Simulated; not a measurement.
One change: `C=[C]([SiH3])[GaH2]` becomes `C=C(F)[SiH3]`.

PBE0-D4/def2-TZVP geometries, multiplicity 1.

Scalar relativity is left out up to krypton.

```
                                          property  `C=[C]([SiH3])[GaH2]`
                 LUMO energy (PBE/def2-TZVPP) / eV                  -2.76
               HOMO–LUMO gap (PBE/def2-TZVPP) / eV                   3.75
                LUMO energy (PBE0/def2-TZVPP) / eV                  -1.90
             HOMO energy (ωB97M-V/def2-TZVPP) / eV                  -9.81
size of the dipole moment (ωB97M-V/def2-TZVPP) / D                   0.85
               LUMO energy (B3LYP/def2-TZVPP) / eV                  -2.15
```

(1) Give the same properties after the change, and the shifts. (Best estimate.)

Answers

(1) The calculation gave: 
```tsv
property	`C=C(F)[SiH3]`	shift
LUMO energy (PBE/def2-TZVPP) / eV	-1.40	1.36
HOMO–LUMO gap (PBE/def2-TZVPP) / eV	5.20	1.45
LUMO energy (PBE0/def2-TZVPP) / eV	-0.42	1.48
HOMO energy (ωB97M-V/def2-TZVPP) / eV	-10.07	-0.26
size of the dipole moment (ωB97M-V/def2-TZVPP) / D	1.33	0.48
LUMO energy (B3LYP/def2-TZVPP) / eV	-0.64	1.51
```

With PBE0 the HOMO falls by 0.15 eV and the LUMO rises by 1.48 eV, so the gap widens by about 1.63 eV. PBE moves the HOMO by -0.09 eV and ωB97M-V by -0.26 eV. The zero-point energy changes by -28.9 kJ/mol with -6 modes. Dipoles are sizes alone; their direction can turn.

Positive LUMOs are unbound, so they and the gaps depend on the basis.

B3LYP here is the variant with VWN-RPA as its local correlation; programs differ in this.

Wall-clock times of runs on species here (9 to 11 atoms): PBE0-D4/def2-TZVPP single point (2 runs), 2.3 s each; B97M-V/def2-TZVPP single point (2 runs), 5.5 to 7.5 s each; wB97M-V/def2-TZVPP single point (2 runs), 7.5 to 9.5 s each; PBE0-D4/def2-TZVP relaxation (2 runs), 20 to 22 s each; PBE0-D4/def2-TZVP vibrational analysis (2 runs), 94 s to 1.8 min each. They ran on 2 to 4 threads of Arm Neoverse V2 or Intel Xeon Platinum 8488C. The hosts were shared, and the program was a development build.
